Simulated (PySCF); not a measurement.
## A survey of $^{33}$S NMR shifts

[PySCF 2.14.0 with density-fitted response routines: GIAO PBE0/pcSseg-1 shieldings; structure optimised with GFN2-xTB; no solvent; relativity neglected; rapidly exchanging positions averaged; a single conformation]

Shieldings were converted by a linear fit to measured shifts: $^{33}$S: δ = 158.28 − 0.937σ (rms 33.3 ppm, 20 shifts vs sulfate, solution or neat liquid). Occasional misses reach two or three times the rms, and more in compound classes unlike the fitted ones.

(1) Give the $^{33}$S shifts of `C[C@@H]1CC(F)=CS1(=O)=O`, `[SiH3]S/C([SiH3])=C\S[SiH2]Cl`, `O=S(=O)(F)Cl`, `O=S1(=O)C=C(CF)CC1`.

(2) Match the shifts 192, -9, -74, -156 ppm to `[H]/N=C\c1ccc(N)s1`, `c1snnc1C1CC1`, `O=S(=O)(F)Cl`, `c1nnc(C2CC2)s1`.

## Answers

(1) 
| compound | environment | δ (ppm) |
| --- | --- | --- |
| C[C@@H]1CC(F)=CS1(=O)=O | sulfone sulfur | -3 |
| [SiH3:1][S:2]/[C:3]([SiH3:4])=[CH:5]\[S:6][SiH2:7][Cl:8] | S6: sulfur bonded to C, Si | -337 |
| [SiH3:1][S:2]/[C:3]([SiH3:4])=[CH:5]\[S:6][SiH2:7][Cl:8] | S2: sulfur bonded to C, Si | -413 |
| O=S(=O)(F)Cl | sulfonyl sulfur | -9 |
| O=S1(=O)C=C(CF)CC1 | sulfone sulfur | 10 |

(2) 192: c1snnc1C1CC1 (aromatic ring sulfur); -9: O=S(=O)(F)Cl (sulfonyl sulfur); -74: c1nnc(C2CC2)s1 (aromatic ring sulfur); -156: [H]/N=C\c1ccc(N)s1 (aromatic ring sulfur).

Cost: 8 timed runs behind this (PBE0/pcSseg-1 NMR shielding; inputs of 5 to 17 atoms) needed 6.1 s to 1.9 min of wall time each (median 27 s), on one thread of various AMD EPYC, Arm Neoverse and Intel Xeon processors (where recorded). Some hosts were shared with other jobs.
